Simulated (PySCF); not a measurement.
Compound: In(PMe2H)Cl3, C2H7Cl3InP.
Bonds: In1–P2, In1–Cl12, In1–Cl13, In1–Cl14, P2–C3, P2–C4. Hydrogens: H5 on P2; H6, H7, H8 on C3; H9, H10, H11 on C4.

Theory: PySCF 2.14.0, PBE0-D3(BJ)/def2-SVP geometry optimisation, gas phase, def2 core potentials past Kr.

(1) How far are the bound atoms from In1?

(2) List the angles at In1.

(3) Describe the arrangement about In1 in numbers.

(4) What are the other bond lengths?

(5) Give some angles away from the centre.

(6) What are the rotational constants (commonest isotopes, rigid rotor)?

Results:

(1) 4 atoms: Cl14 2.346 Å, Cl13 2.350 Å, Cl12 2.378 Å, P2 2.620 Å. The nearest atom not counted as bound is H5, at 3.55 Å.

(2) 
```
        angle  degrees  distance of the outer atoms (Å)
Cl13–In1–Cl14    117.3                             4.01
Cl12–In1–Cl14    116.4                             4.02
Cl12–In1–Cl13    116.1                             4.01
  P2–In1–Cl14    107.2                             4.00
  P2–In1–Cl13    104.0                             3.92
  P2–In1–Cl12     90.7                             3.56
```

(3) Angles from 90.7° to 117.3°; τ4 = (360° − α − β)/141° = 0.90 with α and β the two widest (0 for a square, 1 for a tetrahedron). The In–Cl distances aren't all alike: 2.346 to 2.378 Å.

(4) P2–C3, P2–C4 1.819 Å; P2–H5 1.417 Å; C3–H6 and 5 like bonds 1.100 Å.

(5) In1–P2–C3 110.5°, In1–P2–C4 108.3°, C3–P2–C4 107.4°.

(6) A = 839.3, B = 628.3, C = 557.3 MHz: an asymmetric top.

Point group: near Cs, missed by 0.23 Å at most; the miss may be what the optimiser left on a soft mode. Charge 0, singlet. No PBE0-D3(BJ)/def2-SVP frequencies stand behind this structure, so it isn't proved a minimum.

Time: 4.5 min wall; peak memory 0.70 GiB. Hardware: one thread, Arm Neoverse V2 (aarch64), shared host with 192 logical CPUs at a one-minute load of 52. That covers the optimisation of the geometry.
